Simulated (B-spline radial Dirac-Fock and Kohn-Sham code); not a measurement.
**What relativity does to the binding energies of Am⁴⁵⁺**

System: the Am⁴⁵⁺ ion, configuration 1s2 2s2 2p6 3s2 3p6 3d10 4s2 4p6 4d10 4f4.

Both columns are ΔSCF binding energies of the configuration average from a radial B-spline solver: non-relativistic Hartree-Fock with a point nucleus, and Dirac-Fock with a finite nucleus and the Coulomb interaction alone, averaged over the two j levels with weights 2j+1.

```
shell  Hartree-Fock (eV)  Dirac-Fock (eV)  shift (eV)  shift (%)
   1s           109977.5         127805.4   +17827.88     +16.21
   2s            20966.7          25933.0    +4966.29     +23.69
   2p            20343.8          22076.4    +1732.59      +8.52
   3s             6812.8           8131.7    +1318.99     +19.36
   3p             6511.4           7033.4     +521.99      +8.02
   3d             5958.6           5950.6       -7.93      -0.13
   4s             2996.6           3420.8     +424.19     +14.16
   4p             2853.5           3028.6     +175.14      +6.14
   4d             2591.2           2603.6      +12.36      +0.48
   4f             2270.1           2243.0      -27.06      -1.19
```

Relativity binds 1s, 2s, 2p, 3s, 3p, 4s, 4p, 4d more strongly, among those listed most of all 2s in relative terms, and 3d, 4f more weakly, because the contracted s and p shells screen the nucleus better.

Values without a named source are computed, but for edge energies of neutral atoms, which are taken from tables.
